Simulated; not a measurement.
Reactions of BGeH7OSi (`O[SiH2][BH][GeH3]`).

Computed with an electronic-structure code on PBE0-D4/def2-TZVP structures; ΔE is electronic, products minus reactants. CCSD(T)/CBS adds triple-zeta CCSD(T) − MP2 to the extrapolated MP2 energy (def2 sets, frozen cores). This one scheme is used for every species. Functionals use def2-TZVPP. def2 core potentials past Kr. For Ge, Te outer-core shells are correlated without core-valence functions, which leaves a few kJ/mol of doubt a bond. Scalar relativity is left out up to krypton. Each species was taken in one conformer, which may not be the lowest.

```json
{"reaction": "`O[SiH2][BH][GeH3]` + ethane → `CC[BH][GeH3]` + silanol", "HF/CBS(def2) (kJ/mol)": "-18", "MP2/CBS(def2) (kJ/mol)": "-24", "CCSD/CBS(def2) (kJ/mol)": "-17", "B2PLYP (kJ/mol)": "-17"}
{"reaction": "`O[SiH2][BH][GeH3]` → `O[BH][GeH3]` + `[SiH2]`", "HF/CBS(def2) (kJ/mol)": "151", "MP2/CBS(def2) (kJ/mol)": "182", "CCSD/CBS(def2) (kJ/mol)": "164", "B2PLYP (kJ/mol)": "155"}
{"reaction": "`O[SiH2][BH][GeH3]` + SiH₄ → `[SiH3][SiH2][BH][GeH3]` + H₂O", "HF/CBS(def2) (kJ/mol)": "106", "MP2/CBS(def2) (kJ/mol)": "72", "CCSD/CBS(def2) (kJ/mol)": "72", "B2PLYP (kJ/mol)": "79"}
{"reaction": "`O[SiH2][BH][GeH3]` + CH₃NH₂ → `CN[BH][GeH3]` + silanol", "HF/CBS(def2) (kJ/mol)": "-172", "MP2/CBS(def2) (kJ/mol)": "-185", "CCSD/CBS(def2) (kJ/mol)": "-174", "B2PLYP (kJ/mol)": "-182"}
{"reaction": "`O[SiH2][BH][GeH3]` + `NB(O)F` → `NB(F)[O][GeH3]` + `B[SiH2]O`", "HF/CBS(def2) (kJ/mol)": "-61", "MP2/CBS(def2) (kJ/mol)": "-34", "CCSD/CBS(def2) (kJ/mol)": "-32", "B2PLYP (kJ/mol)": "-39"}
{"reaction": "`O[SiH2][BH][GeH3]` + silanol → `O[SiH2]BO[SiH3]` + GeH₄", "HF/CBS(def2) (kJ/mol)": "-152", "MP2/CBS(def2) (kJ/mol)": "-133", "CCSD/CBS(def2) (kJ/mol)": "-131", "B2PLYP (kJ/mol)": "-142"}
{"reaction": "`O[SiH2][BH][GeH3]` + CH₃OH → `C[O][GeH3]` + `B[SiH2]O`", "HF/CBS(def2) (kJ/mol)": "-42", "MP2/CBS(def2) (kJ/mol)": "-20", "CCSD/CBS(def2) (kJ/mol)": "-16", "B2PLYP (kJ/mol)": "-25"}
{"reaction": "`O[SiH2][BH][GeH3]` + `[GeH3][TeH]` → `[GeH3][Te][GeH3]` + `B[SiH2]O`", "HF/CBS(def2) (kJ/mol)": "-78", "MP2/CBS(def2) (kJ/mol)": "-79", "CCSD/CBS(def2) (kJ/mol)": "-67", "B2PLYP (kJ/mol)": "-68"}
{"reaction": "`O[SiH2][BH][GeH3]` + `C=O` → `O=C[BH][GeH3]` + silanol", "HF/CBS(def2) (kJ/mol)": "-7", "MP2/CBS(def2) (kJ/mol)": "-22", "CCSD/CBS(def2) (kJ/mol)": "-12", "B2PLYP (kJ/mol)": "-24"}
{"reaction": "`O[SiH2][BH][GeH3]` + H₂ → `B[SiH2]O` + GeH₄", "HF/CBS(def2) (kJ/mol)": "-52", "MP2/CBS(def2) (kJ/mol)": "-12", "CCSD/CBS(def2) (kJ/mol)": "-19", "B2PLYP (kJ/mol)": "-25"}
```

(1) Give the CCSD(T)/CBS values in the same order. (Best estimate.)

Largest T1 diagnostic: 0.018, for `O=C[BH][GeH3]`.

## Answers

(1) Computed: -17, 166, 67, -176, -30, -131, -15, -66, -16, -14 kJ/mol.

Wall-clock times of runs on species here (2 to 13 atoms): PBE0-D4/def2-TZVPP single point (23 runs), 0.05 to 5.5 s each; PBE0-D4/def2-TZVP relaxation (23 runs), 0.15 s to 2.6 min each; CCSD(T)/def2-TZVPP single point (23 runs), 0.1 s to 5.5 min each; PBE0-D4/def2-TZVP vibrational analysis (18 runs), 0.15 s to 3 min each. They ran on 2 to 4 threads of various AMD EPYC, Arm Neoverse and Intel Xeon processors (where recorded). Some hosts were shared, so the times are rough. The program was a development build.
